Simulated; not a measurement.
Two isomers of C2H9NSSi: A = `C[Si](C)(N)S`, B = `CN[SiH](C)S`.

Isolated molecules relaxed with PBE0-D4/def2-TZVP; ΔE leaves out vibrations. CBS: MP2 limit from def2 TZ/QZ plus the TZ coupled-cluster correction, frozen cores. DFT in def2-TZVPP. B3LYP here is the variant with VWN-RPA as its local correlation; programs differ in this. Each species was taken in one conformer, which may not be the lowest.

Which is lower in electronic energy at CCSD(T)/CBS, and by how much? (An estimate is asked.)

The program gave: A, by 22.0 kcal/mol.

Give E(B) − E(A) in kcal/mol with CCSD(T)/def2-TZVPP, PBE0-D4, CCSD/def2-TZVPP, MP2/def2-TZVPP, B3LYP-D4, B2PLYP, ωB97M-V. (Estimate.)

Computed: CCSD(T)/def2-TZVPP 21.4, PBE0-D4 21.5, CCSD/def2-TZVPP 21.2, MP2/def2-TZVPP 22.5, B3LYP-D4 21.0, B2PLYP 21.1, ωB97M-V 22.0. None reverses the order clearly.

Largest T1 diagnostic: 0.010.

In def2-TZVPP, CCSD(T) changes the Hartree–Fock value by +1.8 kcal/mol (the triples alone add +0.2 kcal/mol) and MP2 changes it by +2.9 kcal/mol.

Wall times of runs on species here (14 atoms): PBE0-D4/def2-TZVPP single point (2 runs), 4.3 to 4.9 s each; CCSD(T)/def2-TZVPP single point (2 runs), 14 to 15 min each. They ran on 4 threads of Arm Neoverse V1. The hosts were shared with other jobs. The program was a development build.
